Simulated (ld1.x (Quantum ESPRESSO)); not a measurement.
Pseudopotential generation for bismuth (Bi): PAW, PBE, scalar-relativistic.

```json
{
 "Element": "bismuth (Bi)",
 "Generator": "ld1.x (Quantum ESPRESSO) 7.5",
 "Type": "PAW",
 "Functional": "PBE",
 "Relativity": "scalar-relativistic",
 "Frozen core": "[Xe] 4f14 5d10",
 "Valence charge": "5",
 "Reference configuration": "6s2 6p3",
 "Partial waves": "6s (bound): rcut 1.80, rcutus 1.95 bohr; 6s channel at -0.5 Ry: rcut 1.80, rcutus 1.95 bohr; 6p (bound): rcut 2.10, rcutus 2.70 bohr; 6p channel at 1.8 Ry: rcut 2.10, rcutus 2.70 bohr; 6d channel at 0.05 Ry: rcut 2.30, rcutus 2.60 bohr",
 "Local potential": "all-electron potential smoothed inside 1.85 bohr (lloc = -1)",
 "Core correction": "a·sin(br)/r model core, default radius (ld1.x builds one for every PAW set, though the input has nlcc=.false.)",
 "Augmentation charge": "BESSEL, radius 1.60 bohr"
}
```

All-electron outer shells of the reference configuration (PBE, scalar-relativistic, ld1.x):

| shell | level (eV) | outermost node (bohr) | outermost maximum (bohr) |
| --- | --- | --- | --- |
| 5p | -95.86 | 0.48 | 0.86 |
| 5d | -27.08 | 0.51 | 1.03 |
| 6s | -14.48 | 0.98 | 1.88 |
| 6p | -4.57 | 1.14 | 2.44 |

Problem. Is a potential produced?

Solution. No. ld1.x (Quantum ESPRESSO) 7.5 stopped with "new_paw_hamiltonian: negative rho": the spherical valence density built from the smooth waves and the augmentation charge turned negative at some radius.

Cost: the calculation behind this lasted 0.23 s of wall time on one thread (processor not recorded).
